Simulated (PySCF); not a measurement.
B(H)(Me)2(PH3) (C₂H₁₀BP), SMILES B(C)C.P (of its parts, which are bonded in the computed structure), neutral, multiplicity 1.

The structure is a stationary point at B3LYP-D3(BJ)/def2-SVP. The structure was generated by enumeration; whether it is a known compound was not checked.

Method: PBE/def2-TZVP in PySCF.

The molecule is in vacuum.

The total energy is -448.13907 hartree. The point group is Cs and the highest occupied level comes out as -6.54 eV. The lowest empty level is -0.60 eV, the orbital gap is 5.94 eV and the dipole moment is 3.36 D. The quadrupole, principal values (traceless, Buckingham form, about the centre of nuclear charge) is -2.34, -1.79, 4.14 D·Å, the mean static polarisability comes out as 73.1 bohr³ (10.83 Å³) and the polarisability, principal values is 62.8, 70.4, 86.1 bohr³.
